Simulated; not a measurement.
Question: Isoelectronic series with 88 electrons, all held in the configuration [Rn] 7s2, which need not be the ground one along the series. Calculated with a radial shooting solver on a logarithmic mesh with Libxc functionals: scalar-relativistic Kohn-Sham, BLYP, spin-unpolarised, spherical densities, point nucleus. Total energies (hartree) and orbital eigenvalues (Ry):

ion   E (hartree)        7s         6p         6s
Ra    -24975.4984  -0.23050   -1.19996   -2.55332
Ac+   -25704.9048  -0.67244   -1.96812   -3.48736
Th2+  -26448.1450  -1.21200   -2.85345   -4.54655
Pa3+  -27205.3888  -1.83324   -3.83726   -5.71215
U4+   -27976.8229  -2.52822   -4.91036   -6.97520
Pu6+  -29563.0783  -4.12191   -7.30385   -9.77451
Am7+  -30378.3424  -5.01521   -8.61764  -11.30514
Cm8+  -31208.6829  -5.97045  -10.00642  -12.92081

Estimate the row of Np5+.

Answer: E (hartree) -28762.6479; 7s -3.29217; 6p -6.06717; 6s -8.33044.

Run times: 9 timed runs behind this needed 0.17 to 2.6 s of wall time each (median 0.18 s), on one thread of Arm Neoverse V2. The hosts were shared with other jobs.
